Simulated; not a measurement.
Consider the ligand exchange at a Ga–C bond: `CB[CH2][GaH2]` + NH₃ → `[NH2][GaH2]` + `CBC`.

Computed with an electronic-structure code on PBE0-D4/def2-TZVP structures; ΔE is electronic, products minus reactants. CBS: MP2 limit from def2 TZ/QZ plus the TZ coupled-cluster correction, frozen cores. This one scheme is used for every species. DFT in def2-TZVPP. B3LYP here is the variant with VWN-RPA as its local correlation; programs differ in this. For Ga outer-core shells are correlated without core-valence functions, which leaves a few kJ/mol of doubt a bond. Scalar relativity is left out up to krypton. Each species was taken in one conformer, which may not be the lowest.

CCSD(T)/CBS gives -0.34 eV.

Another level gave -0.50 eV. Which?
A. HF/def2-TZVPP
B. r2SCAN/def2-TZVPP
C. PBE0-D4/def2-TZVPP
D. B3LYP/def2-TZVPP

A. HF/def2-TZVPP -0.50, PBE0-D4 -0.32, r2SCAN -0.39, B3LYP -0.44 eV.

Largest T1 diagnostic among the species: 0.014.

In def2-TZVPP, CCSD(T) changes the Hartree–Fock value by +0.16 eV (the triples alone add +0.02 eV) and MP2 changes it by +0.17 eV. The D4 term adds +0.07 eV with B3LYP and +0.04 eV with PBE0; it sums over pairs of atoms, weighted by their polarisabilities, and B3LYP, whose exchange is more repulsive, gets the larger term.

CCSD(T)/CBS has its own doubt, a few kJ/mol and more with outer-core shells, so smaller differences from it don't rank the levels.

Wall-clock times of runs on species here (4 to 12 atoms): PBE0-D4/def2-TZVPP single point (4 runs), 0.45 to 3 s each; CCSD(T)/def2-TZVPP single point (4 runs), 1.6 s to 2.9 min each. They ran on 2 to 4 threads of various AMD EPYC and Arm Neoverse processors (where recorded). Some hosts were shared, so the times are rough. The program was a development build.
